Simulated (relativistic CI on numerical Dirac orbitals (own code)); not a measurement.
## Forbidden transitions in Lv75+

Computed by Dirac-Coulomb-Breit CI, KLI orbitals optimised for each configuration, model QED, unscaled Slater integrals (own radial code, finite nucleus).

Configuration list (outside the closed core [Ar] 3d10): 4s²4p⁶4d⁵, 4s²4p⁶4d⁴4f, 4s²4p⁵4d⁶, 4s4p⁶4d⁵4f, 4p⁶4d⁷, 4p⁵4d⁸, 4s²4p⁶4d³5s², 4s²4p⁶4d²4f5s², 4s4p⁶4d³4f5s². Double excitations out of closed p, d and f shells are left out; levels of such configurations are missing from the list, as are those of other unlisted configurations, and high levels can miss mixing partners.

```
λ vac (Å)                 Lower                  Upper  Type   A (s⁻¹)  E lower (10³ cm⁻¹)  E upper (10³ cm⁻¹)
   58.499   4s²4p⁶4d⁵ ²D5/2 [1]   4s²4p⁶4d⁵ ²D3/2 [10]    M1  2.92e+06                 0.0              1709.4
   61.734   4s²4p⁶4d⁵ ⁴D3/2 [5]   4s²4p⁶4d⁵ ⁴P1/2 [24]    M1  2.09e+07              1501.1              3121.0
   62.710   4s²4p⁶4d⁵ ⁶S5/2 [2]   4s²4p⁶4d⁵ ⁴P3/2 [17]    M1  2.85e+07              1419.5              3014.1
   62.830   4s²4p⁶4d⁵ ⁴G7/2 [3]   4s²4p⁶4d⁵ ⁴F5/2 [22]    M1  2.29e+07              1487.6              3079.1
   62.931   4s²4p⁶4d⁵ ²G9/2 [6]   4s²4p⁶4d⁵ ²G7/2 [25]    M1  1.47e+07              1534.2              3123.2
   63.104   4s²4p⁶4d⁵ ²D5/2 [1]    4s²4p⁶4d⁵ ²F7/2 [8]    M1  1.32e+06                 0.0              1584.7
   63.367   4s²4p⁶4d⁵ ⁴D3/2 [5]   4s²4p⁶4d⁵ ²D3/2 [23]    M1  5.54e+06              1501.1              3079.2
   63.371   4s²4p⁶4d⁵ ⁴D3/2 [5]   4s²4p⁶4d⁵ ⁴F5/2 [22]    M1  1.20e+07              1501.1              3079.1
   63.867   4s²4p⁶4d⁵ ⁴G7/2 [3]   4s²4p⁶4d⁵ ²H9/2 [19]    M1  1.05e+07              1487.6              3053.3
   64.285  4s²4p⁶4d⁵ ²H11/2 [4]   4s²4p⁶4d⁵ ²H9/2 [19]    M1  1.38e+07              1497.7              3053.3
   64.997   4s²4p⁶4d⁵ ²F7/2 [8]   4s²4p⁶4d⁵ ²G7/2 [25]    M1  1.65e+07              1584.7              3123.2
   65.031   4s²4p⁶4d⁵ ⁶S5/2 [2]   4s²4p⁶4d⁵ ⁴D7/2 [12]    M1  2.02e+07              1419.5              2957.2
   65.180   4s²4p⁶4d⁵ ²G9/2 [6]   4s²4p⁶4d⁵ ²G7/2 [20]    M1  1.41e+07              1534.2              3068.4
   65.317   4s²4p⁶4d⁵ ⁴G7/2 [3]   4s²4p⁶4d⁵ ²F5/2 [18]    M1  2.48e+07              1487.6              3018.6
   65.646   4s²4p⁶4d⁵ ²S1/2 [9]   4s²4p⁶4d⁵ ⁴P1/2 [24]    M1  3.15e+07              1597.7              3121.0
   65.827   4s²4p⁶4d⁵ ²G9/2 [6]   4s²4p⁶4d⁵ ²H9/2 [19]    M1  4.27e+07              1534.2              3053.3
   65.894   4s²4p⁶4d⁵ ²D5/2 [7]   4s²4p⁶4d⁵ ²D3/2 [23]    M1  2.21e+07              1561.7              3079.2
   65.901   4s²4p⁶4d⁵ ⁴D3/2 [5]   4s²4p⁶4d⁵ ²F5/2 [18]    M1  1.03e+07              1501.1              3018.6
   66.095   4s²4p⁶4d⁵ ⁴D3/2 [5]   4s²4p⁶4d⁵ ⁴P3/2 [17]    M1  6.13e+07              1501.1              3014.1
   66.535   4s²4p⁶4d⁵ ⁴D3/2 [5]   4s²4p⁶4d⁵ ⁴D1/2 [16]    M1  7.03e+07              1501.1              3004.1
   66.616   4s²4p⁶4d⁵ ²D5/2 [1]    4s²4p⁶4d⁵ ⁴D3/2 [5]    M1  6.57e+07                 0.0              1501.1
   66.801  4s²4p⁶4d⁵ ²H11/2 [4]  4s²4p⁶4d⁵ ²I13/2 [15]    M1  1.04e+07              1497.7              2994.7
   66.913   4s²4p⁶4d⁵ ²F7/2 [8]   4s²4p⁶4d⁵ ⁴F5/2 [22]    M1  2.68e+07              1584.7              3079.1
   67.224   4s²4p⁶4d⁵ ²D5/2 [1]    4s²4p⁶4d⁵ ⁴G7/2 [3]    M1  3.29e+07                 0.0              1487.6
   67.343   4s²4p⁶4d⁵ ⁴G7/2 [3]   4s²4p⁶4d⁵ ⁴G9/2 [14]    M1  2.85e+07              1487.6              2972.5
   67.398   4s²4p⁶4d⁵ ²F7/2 [8]   4s²4p⁶4d⁵ ²G7/2 [20]    M1  8.37e+06              1584.7              3068.4
   67.631   4s²4p⁶4d⁵ ⁶S5/2 [2]   4s²4p⁶4d⁵ ⁶S5/2 [11]    M1  1.23e+08              1419.5              2898.1
   67.808  4s²4p⁶4d⁵ ²H11/2 [4]   4s²4p⁶4d⁵ ⁴G9/2 [14]    M1  1.81e+07              1497.7              2972.5
   68.044   4s²4p⁶4d⁵ ⁴G7/2 [3]   4s²4p⁶4d⁵ ⁴D7/2 [12]    M1  2.92e+07              1487.6              2957.2
   68.090   4s²4p⁶4d⁵ ²F7/2 [8]   4s²4p⁶4d⁵ ²H9/2 [19]    M1  7.23e+06              1584.7              3053.3
   68.356  4s²4p⁶4d⁵ ²H11/2 [4]  4s²4p⁶4d⁵ ⁴G11/2 [13]    M1  4.66e+07              1497.7              2960.7
   68.639   4s²4p⁶4d⁵ ²D5/2 [7]   4s²4p⁶4d⁵ ²F5/2 [18]    M1  2.55e+07              1561.7              3018.6
   68.850   4s²4p⁶4d⁵ ²D5/2 [7]   4s²4p⁶4d⁵ ⁴P3/2 [17]    M1  2.08e+07              1561.7              3014.1
   69.741   4s²4p⁶4d⁵ ²F7/2 [8]   4s²4p⁶4d⁵ ²F5/2 [18]    M1  7.26e+06              1584.7              3018.6
   70.102   4s²4p⁶4d⁵ ²G9/2 [6]  4s²4p⁶4d⁵ ⁴G11/2 [13]    M1  7.94e+06              1534.2              2960.7
   70.273   4s²4p⁶4d⁵ ²G9/2 [6]   4s²4p⁶4d⁵ ⁴D7/2 [12]    M1  1.83e+07              1534.2              2957.2
   70.449   4s²4p⁶4d⁵ ²D5/2 [1]    4s²4p⁶4d⁵ ⁶S5/2 [2]    M1  7.79e+07                 0.0              1419.5
   70.600   4s²4p⁶4d⁵ ²S1/2 [9]   4s²4p⁶4d⁵ ⁴P3/2 [17]    M1  7.41e+06              1597.7              3014.1
   70.896   4s²4p⁶4d⁵ ⁴G7/2 [3]   4s²4p⁶4d⁵ ⁶S5/2 [11]    M1  8.39e+06              1487.6              2898.1
   71.102   4s²4p⁶4d⁵ ²S1/2 [9]   4s²4p⁶4d⁵ ⁴D1/2 [16]    M1  2.31e+07              1597.7              3004.1
   71.585   4s²4p⁶4d⁵ ⁴D3/2 [5]   4s²4p⁶4d⁵ ⁶S5/2 [11]    M1  4.55e+06              1501.1              2898.1
   71.657   4s²4p⁶4d⁵ ²D5/2 [7]   4s²4p⁶4d⁵ ⁴D7/2 [12]    M1  1.33e+07              1561.7              2957.2
   72.056   4s²4p⁶4d⁵ ²F7/2 [8]   4s²4p⁶4d⁵ ⁴G9/2 [14]    M1  7.17e+06              1584.7              2972.5
   73.008  4s²4p⁶4d⁵ ²D3/2 [10]   4s²4p⁶4d⁵ ⁴F5/2 [22]    M1  2.10e+07              1709.4              3079.1
   76.386  4s²4p⁶4d⁵ ²D3/2 [10]   4s²4p⁶4d⁵ ²F5/2 [18]    M1  3.97e+06              1709.4              3018.6
```

Terms are leading LS components. Brackets give the number of a level in order of energy, since labels repeat. The list gives strong lines, with weight on those to low levels, among the lowest 200 of 1946 levels, so that lines to higher ones, which can be the strongest, are missing. Levels whose partners in the same complex of configurations lie outside the list can be far off, and so can their lines. Rates are taken at the computed energies, electric ones in the length gauge.

At this charge energies of transitions that change n are usually good to better than 1 %, and those within a shell (Δn = 0) to a few per cent.

Question: From the table, what is the radiative lifetime of 4s²4p⁶4d⁵ ²F5/2?

Answer: The listed rates from this level add up to about 7.18e+07 s⁻¹, 99 % of its decay; with all channels τ = 1.38e-08 s.

LS names give the leading component of a level, which can be under half, so a name can repeat, a term be missing and a line seem to break the LS rules.

The run behind this needed 1 s (wall time) on one thread of Arm Neoverse V2. The host was shared with other jobs, which can slow a run.
